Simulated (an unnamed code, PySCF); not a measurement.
C2H2BO, SMILES `C#C[B-]O` (lower singlet) (charge -1, multiplicity 1). This singlet lies 0.37 eV below the relaxed triplet at the level B3LYP-D3(BJ)/def2-TZVPD (PySCF).

Level of theory: frozen-core CCSDT(Q)/aug-cc-pVDZ // B3LYP-D3(BJ)/def2-TZVPD (unnamed code).

Unnamed-code input:
```yaml
crystal:
  periodic: [false, false, false]
  atoms:
    - { symbol: C, position_ang: [1.575781, 0.241379, -0.043247] }
    - { symbol: C, position_ang: [0.457283, -0.250885, 0.059306] }
    - { symbol: B, position_ang: [-0.893235, -0.970833, 0.159837] }
    - { symbol: O, position_ang: [-1.992496, -0.181302, 0.493407] }
    - { symbol: H, position_ang: [2.617923, 0.400305, -0.193807] }
    - { symbol: H, position_ang: [-1.765254, 0.761339, 0.627001] }
basis:
  gaussian: { orbitals: aug-cc-pVDZ }
correlation:
  method: ccsdt_q
total_charge: -1
```

Output:

```
Functional definition: HF
1748 factors; integrals over basis functions are off by at most 2.2e-7 eV
mean field evaluation 1: about -4797.1343 eV, gradient 2.3e1 eV
mean field evaluation 2: about -4797.1352 eV, gradient 2.3e1 eV
mean field evaluation 4: about -4799.1859 eV, gradient 3.5e0 eV
mean field evaluation 8: about -4799.2470 eV, gradient 1.9e-1 eV
mean field evaluation 16: about -4799.2367 eV, gradient 1.2e0 eV
mean field evaluation 32: about -4794.7541 eV, gradient 1.2e-2 eV
a density is far from that of the atoms, so the factors are made again for it
1815 factors; integrals over basis functions are off by at most 1.6e-7 eV
mean field evaluation 64: about -4794.7539 eV, gradient 1.2e-1 eV
mean field -4799.24756576 eV, -176.3690949949 hartree, gradient 2.7e-6 eV, S^2 0.000000; 1 other end points of the search recorded, 0 dependent functions left out; unrestricted orbitals would lower it
4 core orbitals not correlated
reference -4799.24756576 eV, -176.3690949949 hartree; 10, 10 occupied and 96, 96 virtual orbitals, 1815 factors
second order -15.09661432 eV of doubles, -0.00000000 eV of singles
cycle   1  -15.06428198 eV  change    3.2e-2 eV  update   1.4e-1
cycle   2  -15.88694798 eV  change   -8.2e-1 eV  update   7.7e-2
cycle   3  -16.48404269 eV  change   -6.0e-1 eV  update   3.6e-2
cycle   4  -16.45053996 eV  change    3.4e-2 eV  update   1.7e-2
cycle   5  -16.39435635 eV  change    5.6e-2 eV  update   1.1e-2
cycle   6  -16.39988715 eV  change   -5.5e-3 eV  update   6.6e-3
cycle   7  -16.41490617 eV  change   -1.5e-2 eV  update   4.1e-3
cycle   8  -16.42039351 eV  change   -5.5e-3 eV  update   2.9e-3
cycle   9  -16.41538574 eV  change    5.0e-3 eV  update   1.7e-3
cycle  10  -16.41743197 eV  change   -2.0e-3 eV  update   1.0e-3
cycle  11  -16.41600697 eV  change    1.4e-3 eV  update   5.9e-4
cycle  12  -16.41497381 eV  change    1.0e-3 eV  update   3.5e-4
cycle  13  -16.41486443 eV  change    1.1e-4 eV  update   2.1e-4
cycle  14  -16.41478873 eV  change    7.6e-5 eV  update   1.3e-4
cycle  15  -16.41463675 eV  change    1.5e-4 eV  update   8.3e-5
cycle  16  -16.41460256 eV  change    3.4e-5 eV  update   5.4e-5
cycle  17  -16.41462308 eV  change   -2.1e-5 eV  update   3.5e-5
cycle  18  -16.41462300 eV  change    7.7e-8 eV  update   2.3e-5
cycle  19  -16.41461527 eV  change    7.7e-6 eV  update   1.5e-5
cycle  20  -16.41462081 eV  change   -5.5e-6 eV  update   1.0e-5
cycle  21  -16.41462108 eV  change   -2.7e-7 eV  update   6.5e-6
cycle  22  -16.41461719 eV  change    3.9e-6 eV  update   4.4e-6
cycle  23  -16.41461660 eV  change    5.9e-7 eV  update   2.9e-6
cycle  24  -16.41461774 eV  change   -1.1e-6 eV  update   1.7e-6
perturbative correction -0.07172371 eV, -0.0026357977 hartree
Total energy: -4815.73390721 eV, -176.9749568683 hartree
```
